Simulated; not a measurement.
Match the barriers

Saddle point of C2H10AlN, singlet (C₂H₇Al ([CH3][AlH][CH3]) + NH₃ → C₂H₈AlN ([CH3][Al]([CH3])[NH2]) + H₂; bonds formed: H2–H5; dative contacts that become bonds: Al1–N6; bonds broken: Al1–H2, H5–N6), PBE0-D4/def2-TZVP structure:

```
14
angstrom
Al 0.0969 0.0713 -0.0196
H 0.2835 1.7054 0.7820
C -0.1909 0.3817 -1.9262
C 1.4451 -1.1177 0.7439
H -0.5924 1.3054 1.0955
N -1.4830 0.2363 1.0425
H 0.7315 0.6898 -2.4286
H -0.9378 1.1588 -2.1152
H -0.5359 -0.5302 -2.4269
H 1.5106 -1.0304 1.8327
H 2.4418 -0.9114 0.3414
H 1.2205 -2.1656 0.5146
H -2.3849 0.4598 0.6460
H -1.6049 -0.2536 1.9176
```

Program: an electronic-structure code. Basis: def2-TZVPP, with def2-QZVPP for the basis limit. Cores are frozen in the correlated methods. B3LYP uses VWN-RPA correlation. Extrapolation: Hartree–Fock as exp(−7.88 √X), correlation as X^−2.97. Four methods, as single points on the PBE0-D4 structures, gave these electronic barriers from the start structure: 95.4, 113.0, 130.7, 165.5 kJ/mol.

(1) The methods were, in alphabetical order, B3LYP-D4, BHLYP-D4, HF, PBE-D4. Which gave which? (Judge from chemistry; the calculation decides.)

T1 diagnostic: at most 0.011.

Results:

(1) Computed: PBE-D4 95.4; B3LYP-D4 113.0; BHLYP-D4 130.7; HF 165.5 kJ/mol. For comparison, CCSD(T) at an estimated basis limit (MP2 extrapolated from triple and quadruple zeta, plus CCSD(T) − MP2 in triple zeta) gives 122.4 kJ/mol.

The step is the kind of exchange with an N–H group that builds nitride films in atomic layer and chemical vapour deposition.

Labels in which every atom is bracketed show which atoms are joined, not bond orders.

For scale, one of the runs: CCSD(T)/def2-TZVPP, 275 basis functions, launched by `dft run in.yaml --threads 4 --pin off --events-out ev --progress --plain --max-ram 9574MiB`. Hardware: 4 CPU threads of an Arm Neoverse V1, shared host. Wall time 2.8 min; peak host memory 7.4 GiB.
